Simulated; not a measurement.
`CBB(C)F` + `F[SiH2][CH2][AlH2]` → `CB[CH2][AlH2]` + `CB(F)[SiH2]F`  (redistribution)

Isolated molecules relaxed with PBE0-D4/def2-TZVP; ΔE leaves out vibrations. CBS: MP2 limit from def2 TZ/QZ plus the TZ coupled-cluster correction, frozen cores. DFT in def2-TZVPP. B3LYP here is the variant with VWN-RPA as its local correlation; programs differ in this. Each species was taken in one conformer, which may not be the lowest.

Is it downhill or uphill in electronic energy at CCSD(T)/CBS, and by how much? (An estimate is asked.)

The program gave: Downhill: ΔE = -13.2 kJ/mol.

What do these levels give: PBE0-D4, B3LYP-D4, ωB97M-V, B2PLYP, MP2/def2-QZVPP, SCS-MP2/def2-QZVPP? (Estimate.)

Computed: PBE0-D4 -18.2, B3LYP-D4 -16.6, ωB97M-V -13.5, B2PLYP -13.8, MP2/def2-QZVPP -12.6, SCS-MP2/def2-QZVPP -10.8 kJ/mol.

Largest T1 diagnostic among the species: 0.013.

From PBE to PBE0 (25 % exact exchange), in def2-TZVPP and without D4, ΔE moves by +4.4 kJ/mol. In def2-TZVPP, CCSD(T) changes the Hartree–Fock value by −10.6 kJ/mol (the triples alone add −2.2 kJ/mol) and MP2 changes it by −9.8 kJ/mol.

Wall-clock times of runs on species here (10 to 12 atoms): PBE0-D4/def2-TZVPP single point (4 runs), 1.8 to 4.3 s each on 2 to 4 threads; PBE0-D4/def2-TZVP vibrational analysis (2 runs), 2.7 to 2.9 min each on 2 threads. They ran on various AMD EPYC, Arm Neoverse and Intel Xeon processors. The hosts were shared, and the program was a development build.
